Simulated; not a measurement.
Question: The table gives one normalised radial function P(r) = r R(r) of At4+ in [Xe] 4f14 5d10 6s1.5 6p1.5 (r in bohr). Method: scalar-relativistic Kohn-Sham, RPBE, spin-polarised, spherical densities, point nucleus; open shells are filled with parallel spins first (spin-orbit coupling, left out, can overturn this in heavy ions); computed with a radial shooting solver on a logarithmic mesh with Libxc functionals.

r            P
0.0008085   0.0210
0.001296    0.0289
0.002061    0.0383
0.003305    0.0483
0.005256    0.0550
0.008427    0.0513
0.0134      0.0269
0.02149    -0.0244
0.03445    -0.0780
0.05479    -0.0617
0.08783     0.0625
0.1397      0.1055
0.224      -0.1052
0.3562     -0.0971
0.571       0.2337
0.9155     -0.0253
1.456      -0.3860
2.334       0.2005
3.712       0.6499
5.952       0.1988
9.466       0.0078

Which n and l does it have? It may be an empty orbital.

Answer: n = 7, l = 0: the number of nodes gives n - l - 1 = 6, the rise at small r (about r^(l+1), flatter next to the nucleus through relativity) gives l, and the extent must fit the shell. The curve is that of 7s up; the table hardly tells the two spins apart. 7s up (empty): eigenvalue -25.208 eV, 6 radial nodes at r = 0.0176, 0.0714, 0.183, 0.407, 0.896, 2.09 bohr, <r> = 3.63 bohr, 90 % of the charge inside 5.03 bohr.

Time and hardware: the run behind this needed 0.46 s on one thread (processor not recorded).
